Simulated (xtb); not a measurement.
C₄H₉OSn (SMILES CC(C)(C)[O][Sn+]), charge +1, singlet, geometry from GFN2-xTB (such geometries of metal compounds can be far from the true shape), atoms displaced at random by about 0.06 Å a coordinate; GFN2-xTB (xtb 6.7.1).

A correct input:

Here is a job for xtb.
```
$ xtb mol.xyz --gfn 2 --chrg 1 --uhf 0 --opt --json

# file mol.xyz
15

Sn     0.57674339     0.98833375     0.97033366
O     -0.10622925    -0.15937031    -0.26471277
C     -0.68775731    -1.18700731    -1.15741284
C      0.35022565    -2.17409218    -1.41731466
C     -1.81249826    -1.85801320    -0.56295590
C     -1.03506579    -0.42996599    -2.48450009
H      0.03974648    -2.99310512    -2.10444830
H      0.64264434    -2.72282298    -0.53155969
H      1.34887604    -1.78026398    -1.82754584
H     -1.71146702    -2.36639246     0.42457077
H     -2.53339903    -2.41632932    -1.26628481
H     -2.71871811    -1.04731938    -0.28923901
H     -0.12558665     0.07603565    -2.89565127
H     -1.58686240     0.40643951    -2.14783429
H     -1.25420082    -1.18023664    -3.28312857
```

It converges to -18.96235 Eh.

Edit:
```diff
-$ xtb mol.xyz --gfn 2 --chrg 1 --uhf 0 --opt --json
+$ xtb mol.xyz --gfn 3 --chrg 1 --uhf 0 --opt --json
```

Problem. What happens when this is run?

Solution. --gfn 3 names no method. The program accepts it and gives the same energy as the correct input, -18.96235 Eh, so here the slip does no harm.

Edit:
```diff
-$ xtb mol.xyz --gfn 2 --chrg 1 --uhf 0 --opt --json
+$ xtb mol.xyz --gfn 2 --chrg 1 --uhf 0 --opt --solvent --json
```

Problem. Predict the outcome of the edited job.

Solution. An option is misspelt. The program ignores the option; the run is otherwise unchanged.

Edit:
```diff
-$ xtb mol.xyz --gfn 2 --chrg 1 --uhf 0 --opt --json
+$ xtb mol.xyz --gfn 2 --chrg 1 --uhf 0 --opt --cycles 2 --json
```

Problem. Predict the outcome of the edited job.

Solution. --cycles 2 stops the optimiser early. The run doesn't converge: `*** FAILED TO CONVERGE GEOMETRY OPTIMIZATION IN 2 ITERATIONS ***`.
